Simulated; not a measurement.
A set of 12 reactions (ligand exchange), with CCSD(T)/CBS values in kJ/mol:

| reaction | ΔE |
| --- | --- |
| `N#CBF` + HCl → `N#CBCl` + H–F | 44.7 |
| `[BH2][AlH][O]C` + H₂Se → `C[O][AlH][SeH]` + BH₃ | -156.1 |
| `C[SiH](Cl)[SiH2]O` + CH₃OH → `CO[SiH](C)Cl` + `O[SiH3]` | -116.5 |
| `FB(CCl)[SiH2]S` + HCl → `FB(Cl)CCl` + `[SiH3]S` | -105.7 |
| `[OH][Ta]([OH])([OH])([OH])[OH]` + HCl → `[OH][Ta]([OH])([OH])([OH])[Cl]` + H₂O | -38.6 |
| `[Li][Ag]` + HI → `[Li][I]` + `[AgH]` | -84.3 |
| `C[SiH2][SiH](F)[SiH3]` + `CBS` → `CBS[SiH2]C` + `F[SiH2][SiH3]` | -60.5 |
| `[OH][SnH2][SeH]` + `CNC` → `C[N](C)[SnH2][OH]` + H₂Se | 85.1 |
| `B[CH2][GeH2][SeH]` + `N=C(O)[SiH3]` → `B/N=C(/O)[SiH3]` + `[CH3][GeH2][SeH]` | -86.9 |
| `CB(C)F` + `O[SiH3]` → `CB(F)O[SiH3]` + CH₄ | -143.2 |
| `COB(F)[SiH2]F` + HCl → `COB(F)Cl` + `F[SiH3]` | -107.7 |
| `C/N=C\B1C[SiH2]1` + HI → `IB1C[SiH2]1` + `C=NC` | -73.1 |

Gas-phase electronic energies from the program, PBE0-D4/def2-TZVP geometries. CCSD(T)/CBS adds triple-zeta CCSD(T) − MP2 to the extrapolated MP2 energy (def2 sets, frozen cores). This one scheme is used for every species. Double bonds are as drawn, so ΔE can hold a change between cis and trans. Functionals use def2-TZVPP. B3LYP here is the variant with VWN-RPA as its local correlation; programs differ in this. Elements past krypton have def2 core potentials. For Ag, Ge, I, Li, Se, Sn, Ta outer-core shells are correlated without core-valence functions, which leaves a few kJ/mol of doubt a bond. Scalar relativity is left out up to krypton. Each species was taken in one conformer, which may not be the lowest.

Q: Give the mean, mean absolute and largest difference (level minus CCSD(T)/CBS, kJ/mol) for: PBE-D4, PBE0-D4, B3LYP-D4, ωB97X-V, B2PLYP, PBE0, HF/def2-TZVPP, MP2/def2-TZVPP, SCS-MP2/def2-TZVPP, CCSD/def2-TZVPP, HF/def2-QZVPP, MP2/def2-QZVPP, HF/CBS(def2), MP2/CBS(def2). (Estimate.)

A: the program gave:
```tsv
level	mean	mean absolute	largest
PBE-D4	6.8	10.2	25.1
PBE0-D4	3.4	7.1	17.6
B3LYP-D4	1.5	4.8	-15.2
ωB97X-V	0.4	5.3	-24.0
B2PLYP	-1.3	4.5	-12.6
PBE0	3.4	7.1	16.3
HF/def2-TZVPP	-6.4	13.8	-30.8
MP2/def2-TZVPP	-6.1	6.1	-9.9
SCS-MP2/def2-TZVPP	-4.5	5.6	-11.9
CCSD/def2-TZVPP	0.1	3.7	7.0
HF/def2-QZVPP	-6.9	14.2	-33.7
MP2/def2-QZVPP	-6.4	6.4	-11.5
HF/CBS(def2)	-7.0	14.3	-34.1
MP2/CBS(def2)	-6.3	6.5	-13.3
```

The largest T1 diagnostic in the set is 0.028, for `[Li][Ag]` (customary mark 0.02).

CCSD(T)/CBS is a level of theory with its own doubt, and the functionals carry their triple-zeta basis error, so these figures describe this set and don't rank the functionals.

Wall-clock times of runs on species here (2 to 14 atoms): PBE-D4/def2-TZVPP single point (42 runs), 0.2 to 15 s each on 2 to 4 threads, plus one NVIDIA H100 GPU for 4 of the runs; wB97X-V/def2-TZVPP single point (42 runs), 0.4 to 14 s each on 2 to 4 threads, plus one NVIDIA H100 GPU for 4 of the runs; MP2/def2-QZVPP single point (29 runs), 2.8 to 41 s each on 2 to 4 threads, plus one NVIDIA H100 GPU for 4 of the runs; PBE0-D4/def2-TZVP vibrational analysis (34 runs), 0.8 s to 4.5 min each on 2 to 4 threads, plus one NVIDIA H100 GPU for one of the runs. They ran on various AMD EPYC, Arm Neoverse and Intel Xeon processors (where recorded). Some hosts and some GPUs were shared, and the program was a development build.
